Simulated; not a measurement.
The numbers below are computed, except where a source is named.
Isoelectronic series with 14 electrons, each ion in its NIST ground configuration. Code: a radial shooting solver on a logarithmic mesh with Libxc functionals. Model: scalar-relativistic Kohn-Sham, LDA (Slater exchange, Perdew-Wang correlation), spin-polarised, spherical densities, finite nucleus; open shells are filled with parallel spins first (spin-orbit coupling, left out, can overturn this in heavy ions); Fermi nuclear charge, rms radius of each element as measured or else 0.836 A^(1/3) + 0.57 fm. Total energies (hartree) and orbital eigenvalues (eV) (* marks an orbital that is empty in some or all of the ions):

ion    configuration  E (hartree)   3p down*      3p up    3s down      3s up
Sc7+    [Ne] 3s2 3p2   -745.46620  -143.2997  -147.5619  -166.2319  -170.5968
Cu15+   [Ne] 3s2 3p2  -1541.87874  -491.9103  -499.2109  -535.4241  -542.7577
Rb23+   [Ne] 3s2 3p2  -2638.29340  -1038.880  -1049.212  -1107.995  -1118.294
Rh31+   [Ne] 3s2 3p2  -4045.65857  -1786.905  -1800.299  -1890.859  -1904.171
I39+    [Ne] 3s2 3p2  -5778.77479  -2740.379  -2756.882  -2894.441  -2910.840
Pm47+   [Ne] 3s2 3p2   -7857.1024  -3905.052  -3924.724  -4133.016  -4152.596
Tm55+   [Ne] 3s2 3p2  -10305.9728  -5288.022  -5310.939  -5625.700  -5648.570
Ir63+   [Ne] 3s2 3p2  -13158.5797  -6897.827  -6924.081  -7398.095  -7424.385
At71+   [Ne] 3s2 3p2  -16458.8260  -8744.567  -8774.278  -9484.812  -9514.664
Np79+   [Ne] 3s2 3p2  -20265.5385  -10840.09  -10873.41  -11933.30  -11966.87
Md87+   [Ne] 3s2 3p2  -24660.7361  -13198.17  -13235.31  -14810.81  -14848.23
Mt95+   [Ne] 3s2 3p2  -29761.0907  -15834.79  -15876.05  -18214.74  -18256.12

Run times: 12 timed runs behind this took 0.13 to 0.16 s of wall time each (median 0.15 s), on one thread (processor not recorded).
